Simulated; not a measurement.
The cluster SiC₄, relaxed as a quintet with UKS r2SCAN-D4/def2-SVP, starting from the r2SCAN-D4/def2-SVP geometry of the neutral singlet. Force threshold 0.02 eV/Å.

The relaxation made no stability test and no search for a lower SCF solution. At r2SCAN-D4/def2-SVP a singlet of charge 0 lies 3.43 eV below the quintet, each at its own geometry. The structure comes from a short search, and lower isomers may exist.

Start:

```xyz
5

Si    2.861    0.114   -0.558
C     1.185    0.049   -0.234
C    -0.073   -0.002    0.013
C    -1.354   -0.054    0.264
C    -2.619   -0.108    0.515
```

| step | energy (eV) | largest force component (eV/Å) | SCF passes |
| --- | --- | --- | --- |
| 1 | -12006.1780 | 3.674 | 136 |
| 2 | -12006.2910 | 0.996 | 74 |
| 3 | -12006.3037 | 0.068 | 66 |
| 4 | -12006.3038 | 0.029 | 72 |
| 5 | -12006.3038 | 0.006 | 126 |

Force components are those of the run's own axes.

End:

| atom | x (Å) | y (Å) | z (Å) |
| --- | --- | --- | --- |
| Si1 | 2.9182 | 0.1181 | -0.5717 |
| C2 | 1.1953 | 0.0482 | -0.2339 |
| C3 | -0.1082 | -0.0045 | 0.0214 |
| C4 | -1.3640 | -0.0551 | 0.2671 |
| C5 | -2.6413 | -0.1067 | 0.5172 |

By distances, no bond broke or formed. The bond that changes most is Si1–C2, from 1.71 to 1.76 Å (atoms count from 1).

No frequencies were taken in this run, so the end may be a saddle point.

Hardware: 4 threads of Intel Xeon 6975P-C on a shared host. Wall time 14 s.
